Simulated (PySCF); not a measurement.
A survey of 29Si NMR shifts

- geometry from GFN2-xTB
- σ from GIAO-PBE0/pcSseg-1
- program: PySCF 2.14
- no solvent model, one computed conformer, relativity neglected, one averaged value for each set of equivalent atoms

Shieldings were converted by a linear fit to measured shifts: 29Si: δ = 279.94 − 0.822σ (rms 8.9 ppm, 72 shifts, 25.8 ppm with the 6 outliers that the fit left out vs TMS, solution or neat liquid). A few per cent of atoms miss by over 2 rms, more outside the fitted compound classes.

Task: Give the 29Si shifts of `CO[Si@](O)([SiH3])[SiH2][SiH3]`, `CC#C[Si@@H]1C=C[SiH2]O[SiH2]1`.

Result: 
| compound | environment | δ (ppm) |
| --- | --- | --- |
| [CH3:1][O:2][Si@:3]([OH:4])([SiH3:5])[SiH2:6][SiH3:7] | Si3: silicon bonded to 2 O, 2 Si | 8.8 |
| [CH3:1][O:2][Si@:3]([OH:4])([SiH3:5])[SiH2:6][SiH3:7] | Si7: silicon bonded to Si, 3 H | -101.6 |
| [CH3:1][O:2][Si@:3]([OH:4])([SiH3:5])[SiH2:6][SiH3:7] | Si5: silicon bonded to Si, 3 H | -107.5 |
| [CH3:1][O:2][Si@:3]([OH:4])([SiH3:5])[SiH2:6][SiH3:7] | Si6: silicon bonded to 2 Si, 2 H | -112.1 |
| [CH3:1][C:2]#[C:3][Si@@H:4]1[CH:5]=[CH:6][SiH2:7][O:8][SiH2:9]1 | Si9: silicon bonded to O, Si, 2 H, in a 6-membered ring | -29.0 |
| [CH3:1][C:2]#[C:3][Si@@H:4]1[CH:5]=[CH:6][SiH2:7][O:8][SiH2:9]1 | Si7: silicon bonded to C, O, 2 H, in a 6-membered ring | -39.3 |
| [CH3:1][C:2]#[C:3][Si@@H:4]1[CH:5]=[CH:6][SiH2:7][O:8][SiH2:9]1 | Si4: silicon bonded to 2 C, Si, H, in a 6-membered ring | -87.3 |

Task: Match the shifts -5.1, -25.8, -39.7 ppm to `CC(=O)C(=O)C[SiH2]O`, `C=C(OC)C(=O)O[SiH3]`, `C=C(C)[Si@H](Cl)CCCCl`.

Result: -5.1: C=C(C)[Si@H](Cl)CCCCl (silicon bonded to 2 C, Cl, H); -25.8: CC(=O)C(=O)C[SiH2]O (silicon bonded to C, O, 2 H); -39.7: C=C(OC)C(=O)O[SiH3] (silicon bonded to O, 3 H).

Cost: 5 timed runs behind this (PBE0/pcSseg-1 NMR shielding; inputs of 16 to 21 atoms) needed 29 s to 3.2 min of wall time each (median 58 s), on one thread of various Arm Neoverse and Intel Xeon processors. The hosts were shared with other jobs, which can slow a run.
